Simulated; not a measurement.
An input meant for tetramethylammonium triflate (C5H12F3NO3S) (charge 0, singlet; atoms displaced at random, 0.15 Å in each coordinate).

```yaml
crystal:
  periodic: [true, true, true]
  atoms:
    - {symbol: C, position_ang: [-2.210408, -1.128684, -0.421747]}
    - {symbol: N, position_ang: [-1.223403, -0.985385, 0.267016]}
    - {symbol: C, position_ang: [0.392853, -1.665378, -0.269610]}
    - {symbol: C, position_ang: [-1.410387, -1.299945, 1.723473]}
    - {symbol: C, position_ang: [-0.713443, 0.652716, 0.428450]}
    - {symbol: H, position_ang: [-2.527566, -2.448682, -0.578954]}
    - {symbol: H, position_ang: [-3.209399, -0.881325, -0.072215]}
    - {symbol: H, position_ang: [-1.902292, -0.652915, -1.651381]}
    - {symbol: H, position_ang: [0.485071, -1.154621, -1.184305]}
    - {symbol: H, position_ang: [0.961831, -1.536124, 0.213844]}
    - {symbol: H, position_ang: [-0.115723, -2.622347, -0.072591]}
    - {symbol: H, position_ang: [-2.012597, -0.815416, 2.200977]}
    - {symbol: H, position_ang: [-1.473934, -2.496299, 1.560314]}
    - {symbol: H, position_ang: [0.161417, -1.234588, 2.245181]}
    - {symbol: H, position_ang: [-1.801252, 0.958728, 0.820687]}
    - {symbol: H, position_ang: [-0.753100, 0.739375, -0.875184]}
    - {symbol: H, position_ang: [0.009795, 0.784721, 1.035693]}
    - {symbol: O, position_ang: [1.073483, 0.701013, -1.661228]}
    - {symbol: S, position_ang: [2.425331, 0.784299, -0.706172]}
    - {symbol: O, position_ang: [3.915002, 0.546323, -1.254147]}
    - {symbol: O, position_ang: [2.122117, 0.541227, 0.891112]}
    - {symbol: C, position_ang: [2.332896, 2.741119, -0.508568]}
    - {symbol: F, position_ang: [3.207878, 3.199567, 0.443641]}
    - {symbol: F, position_ang: [1.144736, 3.229835, -0.043839]}
    - {symbol: F, position_ang: [2.183737, 3.385415, -1.777993]}
basis:
  gaussian: {orbitals: 6-31G}
hamiltonian: {xc: {name: B2GP-PLYP}}
scf: {omitted_lower_state_checks: [starts]}
output: {forces: true}
```

```sh
$ dft run in.yaml --threads 4 --pin off --events-out ev --progress --plain --max-ram 6963MiB
```

Output, abridged:

```
Error: YAML parse error: error: line 2 column 3: crystal: missing field `lattice` (a structure is typed as `lattice` and `atoms`, a molecule's as `atoms` in Å alone, or read from a run's directory, `checkpoint`)
 --> <input>:2:3
1 | crystal:
2 |   periodic: [true, true, true]
3 |   atoms:
4 |     - {symbol: C, position_ang: [-2.210408, -1.128684, -0.421747]}
```

Q: What is wrong with this run?

A: The species is marked periodic without a cell. The program refused the input.

Time and hardware: the run behind this (25 atoms in its input) lasted 0.05 s of wall time on 4 threads of Arm Neoverse V2. The host was shared, so the time is rough. The program was a development build.
